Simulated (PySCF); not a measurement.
Bonds: Os1-C2, Os1-C4, Os1-C5, Os1-C6, Os1-C7, Os1-C15, Os1-C17, Os1-Si19, C2-C3, C2-C4, C2-C7, C4-C5, C5-C6, C6-C7, C15-O16, C17-O18, Si19-Cl20, Si19-Cl21, Si19-Cl22. C3 carries H8, H9, H10; C4 carries H11; C5 carries H12; C6 carries H13; C7 carries H14.

Geometry: PBE0-D3(BJ)/def2-SVP; GIAO shifts from PySCF 2.14.0 with density-fitted response routines, gas phase, scalar relativity only through the core potential, averaged over equivalent atoms.

At PBE0/pcSseg-1 (def2-TZVP on Os) (341 basis functions):
```
         atoms  δ (ppm)
       C15/C17    216.3
            C2    115.4
         C5/C6     93.1
         C4/C7     87.0
            C3     15.5
       H12/H13     4.96
       H11/H14     4.75
     H8/H9/H10     2.01
       O16/O18    388.1
          Si19    104.6
Cl20/Cl21/Cl22    248.8
```

Chemical shifts δ = σref − σ; TMS for $^{13}$C (σ = 184.41 ppm), $^{1}$H (σ = 31.27 ppm), $^{29}$Si (σ = 351.99 ppm); H2O for $^{17}$O (σ = 334.56 ppm); HCl for $^{35}$Cl (σ = 943.27 ppm), all at this level.

Q: What do these become at wB97X-D/pcSseg-1 (def2-TZVP on Os)?

A: 
| atoms | δ at wB97X-D/pcSseg-1 (def2-TZVP on Os) | change |
| --- | --- | --- |
| C15/C17 | 218.9 | +2.6 |
| C2 | 115.7 | +0.3 |
| C5/C6 | 93.2 | +0.1 |
| C4/C7 | 86.6 | -0.4 |
| C3 | 15.6 | +0.1 |
| H12/H13 | 4.96 | +0.00 |
| H11/H14 | 4.73 | -0.02 |
| H8/H9/H10 | 1.97 | -0.04 |
| O16/O18 | 389.8 | +1.7 |
| Si19 | 112.2 | +7.6 |
| Cl20/Cl21/Cl22 | 232.8 | -16.0 |

Referencing at the same level of theory: $^{13}$C (184.54 ppm), $^{1}$H (31.38 ppm), $^{29}$Si (352.93 ppm) against TMS; $^{17}$O (333.19 ppm) against H2O; HCl for $^{35}$Cl (939.37 ppm).

The largest change is at Cl20/Cl21/Cl22 (chlorine bonded to Si). Cost: 341 basis functions. The order of the carbon signals is the same at both levels.

Os is described by an effective core potential, so it has no shielding of its own here; spin–orbit effects on the atoms bonded to it, which can be large, are absent, and the values of these neighbours are rough. The averaged C atoms aren't alike in the static structure (σ from 83 to 100 ppm); the average presumes fast exchange among these sites. Unscaled 17O shifts of doubly bonded oxygen tend to come out too high, by tens of ppm or more. Experimental scales use liquid or dissolved standards, which lie at an offset from isolated H2O (liquid H2O: subtract about 36 ppm).

Wall times with 22 atoms in the input: PBE0/pcSseg-1 Os:def2-TZVP NMR shielding, 3.1 min; wB97X-D/pcSseg-1 Os:def2-TZVP NMR shielding, 4.4 min. They ran on 2 threads of Intel Xeon Platinum 8259CL. This isn't a like-for-like benchmark. The hosts were shared with other jobs.
